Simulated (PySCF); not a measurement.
C₂H₁₀AlP, singlet, at a GFN2-xTB geometry (such geometries of metal compounds can be far from the true shape).

Input for PySCF:
```python
from pyscf import gto, scf, dft, solvent

mol = gto.M(
    atom='''
Al   -0.45122950   -0.09073767    0.73990732
H    -1.34653401   -1.32915415    0.33355421
C     1.18551942   -0.53511871    1.78851034
H     1.40530319   -1.60999492    1.75641160
H     1.11034918   -0.27467789    2.85022634
H     2.08710006   -0.02833268    1.42059918
C    -1.32276215    1.69058444    0.53179142
H    -1.61935951    2.14750681    1.48256627
H    -2.23865491    1.62344151   -0.06931289
H    -0.68369513    2.43030978    0.03235362
P     0.44918581   -0.41837763   -1.63749337
H     0.70085982   -1.77697773   -1.66861594
H     1.24988691   -0.13779507   -2.73868656
H    -0.71360280   -0.52186589   -2.37730110
''',
    basis='6-31g',
    verbose=4,
)

mf = dft.RKS(mol)
mf.xc = 'm062x'
mf = mf.PCM()
mf.with_solvent.method = 'IEF-PCM'
mf.with_solvent.eps = 78.3553
mf.with_solvent.lebedev_order = 11
mf.kernel()
```

Q: Give the nuclear repulsion energy at the level M062X/6-31G, IEF-PCM(water) (PySCF).

A: 208.4790 Eh

Q: Give the total energy at the level M062X/6-31G, IEF-PCM(water).

A: -1331.588347 Ry

Q: Estimate the HOMO energy that M062X/6-31G, IEF-PCM(water) returns for this input.

A: -8.48 eV

Q: Predict the Mulliken (on the basis functions themselves) charges in atom order from M062X/6-31G, IEF-PCM(water).

A: Al1 0.83, H2 -0.26, C3 -0.82, H4 0.16, H5 0.15, H6 0.15, C7 -0.82, H8 0.15, H9 0.16, H10 0.15, P11 -0.02, H12 0.05, H13 0.06, H14 0.05

Q: Predict the number of basis functions from M062X/6-31G, IEF-PCM(water).

A: 64
